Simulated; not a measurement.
Valence configurations of Bh I (all share [Rn]). Calculated with a radial shooting solver on a logarithmic mesh with Libxc functionals: scalar-relativistic Kohn-Sham, PBE, spin-polarised, spherical densities, point nucleus; open shells are filled with parallel spins first (spin-orbit coupling, left out, can overturn this in heavy ions). Energies are relative to 5f14 6d5 7s2; eigenvalues in eV for spin up.

valence,E (eV),moment (Bohr magnetons),e(5f),e(6d),e(7p),e(7s)
5f14 6d5 7s2,0.000,5,-35.904,-5.260,-,-8.077
5f14 6d6 7s1,3.256,5,-34.735,-4.578,-,-7.773
5f14 6d5 7s1 7p1,4.228,7,-37.774,-7.080,-2.406,-9.689
5f14 6d4 7s2 7p1,4.563,5,-39.522,-7.785,-2.519,-9.987
5f14 6d3 7s2 7p2,10.521,5,-43.116,-10.147,-3.509,-11.688
5f14 6d5 7p2,11.701,7,-39.676,-8.595,-3.199,-
5f13.5 6d5.5 7s2,16.955,5,-38.963,-5.685,-,-8.164
5f13.5 6d5 7s2 7p0.5,17.991,6,-40.699,-7.123,-1.998,-9.264
5f13.5 6d7 7p0.5,25.620,4,-38.171,-5.340,-1.743,-
5f13 6d5 7s2 7p1,37.910,7,-45.578,-9.019,-2.548,-10.417

NIST lists [Rn] 5f14 6d5 7s2 as the ground configuration; this level of theory agrees among the configurations tried. The energies are those of spherical high-spin densities, not of single terms.

Timing: 10 timed runs behind this took 0.47 to 0.5 s of wall time each (median 0.47 s), on one thread (processor not recorded).
